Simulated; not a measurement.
Task: Coherent X-ray form factor from a spherical all-electron density. Calculated with a radial shooting solver on a logarithmic mesh with Libxc functionals: scalar-relativistic Kohn-Sham, exchange-only B88, spin-unpolarised, spherical densities, finite nucleus; Fermi nuclear charge, rms radius of each element as measured or else 0.836 A^(1/3) + 0.57 fm.

sin(theta)/lambda (1/angstrom),f0 (electrons)
0.05,98.814
0.1,95.682
0.15,91.416
0.2,86.631
0.25,81.712
0.3,76.915
0.4,68.259
0.5,61.095
0.6,55.224
0.8,46.206
1,39.593
1.25,33.344
1.5,28.327
2,20.622

The species is in the configuration that NIST lists as its ground one. Which atom or ion scatters so?

Result: The mendelevium ion Md+, [Rn] 5f13 7s1. Extrapolating in s^2 from the first two rows gives f0(0) = 99.9, near the electron count 100; among species with that count, the fall with angle is slower the higher Z, and the table is that of Z = 101; from so few rows the species is fixed only to a neighbour or two.

The calculation behind this took 0.22 s of wall time on one thread (processor not recorded).
